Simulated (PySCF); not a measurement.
Work out the structure from these simulated measurements.

Elements present: C and H. Monoisotopic mass: 90.0470 u.

| Item | Value |
| --- | --- |
| 13C NMR | chemical shifts (computed TMS as zero) by class: 154.8 (1 C), 136.5 (1 C), 135.2 (1 C), 88.4 (1 C), 78.7 (1 C), 63.7 (1 C), 13.8 (1 C) ppm [GIAO PBE0/pcSseg-1] |
| Rotational structure | rotational constants A, B, C: 5.204, 1.762, 1.327 GHz [GFN2-xTB] |
| Dipole | 3.65 D [PBE0/def2-SVPD] |
| Polarisability | 83.5 au [PBE0/def2-SVPD] |
| Triplet | lowest triplet excitation (Tamm–Dancoff): 3.28 eV [TDA PBE0/def2-SVPD] |
| UV, strongest line | among the 6 lowest singlet transitions: S4 at 5.60 eV (221 nm, f = 0.466) [TDDFT PBE0/def2-SVPD] |
| 1H NMR | chemical shifts (computed TMS as zero) by class: 7.81 (1 H), 4.58 (1 H), 2.63 (3 H), 2.19 (1 H) ppm [GIAO PBE0/pcSseg-1] |
| UV, first state | lowest singlet excitation: 4.12 eV (301 nm, f = 0.015) [TDDFT PBE0/def2-SVPD] |

Gas-phase values; electronic properties from PySCF, density fitting. Levels stand in brackets. Isolated species at its GFN2-xTB geometry, gas phase. NMR classes are plain means over equivalent atoms (diastereotopic ones count apart unless rotation or inversion swaps them), as if these changed places fast.

Q: Which formula fits the mass and the elements?

A: C7H6 (calculated 90.0470). No other formula that holds each of these elements comes within 0.0003 u with a fitting electron parity and a possible valence count.

Q: Give a SMILES that accounts for the data.

A: Numbering: `[CH:1]#[C:2]/[CH:3]=[C:4]1[CH:5]=[C:6]/1[CH3:7]`. Its formula, C7H6, gives 5 degrees of unsaturation: 1 ring and 4 π bonds in the structure found. 7 carbons fall into 7 classes; from least to most shielded: fully substituted alkene carbon [C6] (154.8 ppm), fully substituted alkene carbon [C4] (136.5 ppm), alkene CH carbon [C5] (135.2 ppm), alkyne carbon [C2] (88.4 ppm), terminal alkyne carbon [C1] (78.7 ppm), alkene CH carbon [C3] (63.7 ppm), allylic carbon [C7] (13.8 ppm). Hydrogen classes from least to most shielded: 1 H on an alkene CH carbon, C5 (7.81 ppm), 1 H on an alkene CH carbon, C3 (4.58 ppm), 3 H on an allylic carbon, C7 (2.63 ppm), 1 H on a terminal alkyne carbon, C1 (2.19 ppm). S1 is mainly HOMO→LUMO (weight 0.99); the largest Löwdin shares of the orbital it empties are 0.24 on an alkene CH carbon, 0.22 on the terminal alkyne carbon, 0.16 on a fully substituted alkene carbon and 0.15 on the alkyne carbon, of the orbital it fills 0.38 on an alkene CH carbon, 0.33 on a fully substituted alkene carbon, 0.08 on a vinylic hydrogen and 0.07 on the allylic carbon. The optimised geometry has point group Cs and is an asymmetric top. Structure: `C#C/C=C1C=C/1C`. Computed isomers that give other values at the same levels: `c1ccc2c(c1)C2` (13C chemical shifts (computed TMS as zero) by class: 134.3 (2 C), 133.4 (2 C), 118.6 (2 C), 21.9 (1 C) ppm); `C#CC=C=C=CC` (13C chemical shifts (computed TMS as zero) by class: 188.9 (1 C), 170.0 (1 C), 121.3 (1 C), 92.4 (1 C), 92.3 (1 C), 85.5 (1 C), 24.2 (1 C) ppm); `C#CC1=CC=CC1` (rotational constant A: 8.459 GHz; this holds for the one conformer computed). The assignments are read from this structure; whether some other isomer fits the data as well wasn't checked.

Timing: 5 timed runs behind this (inputs of 13 atoms) took 11 to 75 s of wall time each (median 27 s), on one thread (processor not recorded). For example: PBE0/pcSseg-1 NMR shielding (3 runs), 11 to 59 s each; TDDFT PBE0/def2-SVPD, 75 s. Each time covers all that its run computed.
